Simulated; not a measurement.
Gas-phase electronic energies from the program, PBE0-D4/def2-TZVP geometries. CCSD(T)/CBS adds triple-zeta CCSD(T) − MP2 to the extrapolated MP2 energy (def2 sets, frozen cores). DFT in def2-TZVPP. B3LYP here is the variant with VWN-RPA as its local correlation; programs differ in this. Each species was taken in one conformer, which may not be the lowest. Close contacts that the SMILES don't draw, and that count in the energies: Cl···Al 2.53 Å in `[AlH2][SiH2][SiH2]Cl`.

Reaction (redistribution): `[AlH2][SiH2][SiH2]Cl` + `O[SiH2][SiH2]Cl` → `O[SiH2][SiH2][SiH2]Cl` + `[AlH2][SiH2]Cl`

`[AlH2][SiH2][SiH2]Cl`:

Z-matrix (Å, degrees):
```
Al
Cl 1 2.531
Si 1 2.475 2 85.1
H 1 1.586 2 100.5 3 -117.5
H 1 1.587 2 100.4 3 116.6
Si 2 2.160 1 89.8 3 -3.0
H 3 1.490 1 121.2 2 112.0
H 3 1.490 1 120.4 2 -105.9
H 6 1.484 2 102.8 1 127.3
H 6 1.484 2 102.9 1 -119.5
```

`O[SiH2][SiH2]Cl`:

Cartesian coordinates in Å:
```
O 0.347 1.954 -0.317
Si 1.001 0.445 -0.191
Si -0.748 -1.111 -0.001
Cl -2.083 -0.212 1.314
H -0.375 2.159 0.281
H 1.816 0.229 -1.411
H 1.875 0.309 1.008
H -1.485 -1.356 -1.267
H -0.348 -2.416 0.584
```

`O[SiH2][SiH2][SiH2]Cl`:

```xyz
12

O    -1.362   -1.291   -2.468
Si   -0.972   -0.047   -1.454
Si    0.490   -0.692    0.268
Si    0.953    1.126    1.663
Cl    2.198    0.540    3.202
H    -1.767   -2.070   -2.084
H    -0.330    0.980   -2.310
H    -2.187    0.548   -0.825
H     1.770   -1.218   -0.281
H    -0.142   -1.760    1.096
H    -0.289    1.668    2.271
H     1.637    2.215    0.921
```

`[AlH2][SiH2]Cl`:

Z-matrix (Å, degrees):
```
Si
Cl 1 2.088
Al 1 2.457 2 101.6
H 1 1.488 2 106.6 3 -122.7
H 1 1.488 2 106.6 3 122.7
H 3 1.586 1 119.6 2 87.5
H 3 1.586 1 119.7 2 -88.0
```

| level | ΔE (kJ/mol) |
| --- | --- |
| r2SCAN-D4 | 36.6 |
| B3LYP-D4 | 29.6 |
| r2SCAN | 35.9 |
| PBE0 | 32.7 |
| HF/def2-QZVPP | 8.7 |
| SCS-MP2/def2-QZVPP | 28.8 |
| HF/CBS(def2) | 8.6 |
| CCSD/CBS(def2) | 28.6 |

Q: What does CCSD(T)/CBS give? (An estimate is asked.)

A: the program gave: +32.7 kJ/mol. The listed levels differ from it by 3.9, -3.1, 3.2, 0.0, -24.0, -3.9, -24.1, -4.1 kJ/mol.

Largest T1 diagnostic among the species: 0.012.

In def2-TZVPP, CCSD(T) changes the Hartree–Fock value by +23.0 kJ/mol (the triples alone add +4.2 kJ/mol) and MP2 changes it by +25.3 kJ/mol. The D4 term adds +7.7 kJ/mol with B3LYP and +3.8 kJ/mol with PBE0; it sums over pairs of atoms, weighted by their polarisabilities, and B3LYP, whose exchange is more repulsive, gets the larger term.

CCSD(T)/CBS has its own doubt, a few kJ/mol and more with outer-core shells, so smaller differences from it don't rank the levels.

Wall times of runs on species here (7 to 12 atoms): PBE0-D4/def2-TZVPP single point (4 runs), 2.6 to 5.5 s each on 2 to 4 threads; r2SCAN-D4/def2-TZVPP single point (4 runs), 4 to 8 s each on 2 to 4 threads; B3LYP-D4/def2-TZVPP single point (4 runs), 4 to 8 s each on 2 to 4 threads; PBE0-D4/def2-TZVP relaxation (4 runs), 32 to 58 s each on 2 to 4 threads; CCSD(T)/def2-TZVPP single point (4 runs), 25 s to 6.7 min each on 2 to 4 threads; PBE0-D4/def2-TZVP vibrational analysis (3 runs), 69 s to 3.6 min each on 2 threads. They ran on various Arm Neoverse and Intel Xeon processors (where recorded). Some hosts were shared, and the program was a development build.
